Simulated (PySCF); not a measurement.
## Structure elucidation problem

An unknown has the formula C₈H₁₁N. Its calculated NMR data are:

¹H NMR (400 MHz, computed): δ 7.25 (m, 2H), 7.18 (m, 2H), 3.49 (s, 2H), 2.33 (s, 3H), 0.30 (br s, 2H).

¹³C{¹H} NMR (computed): δ 154.3, 145.7, 138.8 (2C), 136.8 (2C), 51.9, 22.2.

PySCF calculation with PBE0-D3(BJ)/def2-SVP structure and CAM-B3LYP/pcSseg-1 with gauge-including orbitals; one computed conformer, rapidly exchanging positions averaged, gas phase, no relativistic terms.

Referencing at the same level of theory: ¹H (31.33 ppm) and ¹³C (182.45 ppm) against TMS.

**Question.** Propose a structure and justify it.

**Answer.** 
1. The formula gives 4 degrees of unsaturation (1 ring in the answer).
2. 6 carbon signals for 8 carbons: some carbons are equivalent by symmetry or fast rotation.
3. Carbon types of the structure: 2 × C, 4 × CH, 1 × CH2, 1 × CH3, leaving 2 H on heteroatoms.
4. δC 154.3, 145.7: substituted aromatic carbon.
5. δC 138.8, 136.8: aromatic CH; the aromatic region.
6. δC 51.9: sp3 CH2 bonded to N, on an aromatic ring; deshielded by the electronegative neighbour.
7. δC 22.2: methyl carbon on an aromatic ring; a saturated carbon with 1 carbon neighbour and no heteroatom attached.
8. δH 3.49: hydrogen on an sp3 CH2 bonded to N, on an aromatic ring; its carbon carries N, an electronegative neighbour.
9. δH 2.33: hydrogen on a methyl carbon on an aromatic ring; benzylic-type position, deshielded by the ring.
10. δH 0.30: hydrogen on an amine nitrogen; exchangeable, gas-phase position.

Structure: 4-methylbenzylamine (SMILES Cc1ccc(CN)cc1).

This is the structure that produced the data.

OH/NH shifts are gas-phase values; hydrogen bonding in solution moves them, usually downfield. Shifts are as computed, not scaled to solution data. Of 1211 compounds with measured shifts, 218 miss one by over three times the rms of a fit or turn the order of signals round; such compounds aren't used in these exercises. No couplings were computed; multiplicities are counted from neighbouring protons, with m where these are inequivalent, close in shift, in a saturated or five-membered ring or joined by F or P, and br s for small geminal =CH2 splittings.

The CAM-B3LYP/pcSseg-1 NMR shielding run behind this (20 atoms in its input) took 45 s of wall time on one thread (processor not recorded).
